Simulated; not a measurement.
Si IV, 11 electrons, occupied as [He] 2p6 3s1 4s2 (not the ground configuration).

Calculated with a radial shooting solver on a logarithmic mesh with Libxc functionals: Dirac Kohn-Sham, PBE, spin-unpolarised, spherical densities, finite nucleus; Fermi nuclear charge, rms radius 3.1224 fm.

Energy parts (eV):
| part | energy |
|---|---|
| total | -7464.512 |
| kinetic | 7487.833 |
| electron-nucleus | -17057.417 |
| Hartree | 2583.405 |
| exchange-correlation | -478.333 |

Orbitals (lengths in bohr, moments of r in powers of bohr):
orbital  occ.  eigenvalue (eV)    <r^2>  small-component weight
1s1/2       2        -1896.912  0.01662                2.46e-03
2p1/2       2        -187.4379   0.3024                3.68e-04
2p3/2       4        -186.6885   0.3044                3.66e-04
3s1/2       1         -57.2933    2.762                9.54e-05
3p1/2       0         -47.1461    3.103                8.50e-05
3p3/2       0         -47.0322    3.116                8.47e-05
3d3/2       0         -33.7209    3.434                6.11e-05
3d5/2       0         -33.7097    3.436                6.11e-05
4s1/2       2         -22.9690    12.56                3.47e-05
4f5/2       0         -12.7979    16.21                1.91e-05
4f7/2       0         -12.7973    16.21                1.91e-05

The highest occupied level is 4s1/2 at -22.969 eV. The configuration is held as typed, so some empty levels lie below it. Summed over all electrons, <r^2> = 29.74 bohr^2, which gives a Langevin (diamagnetic) susceptibility term of -23.6 x 10^-6 cm^3/mol.

The run behind this needed 0.06 s on one thread (processor not recorded).
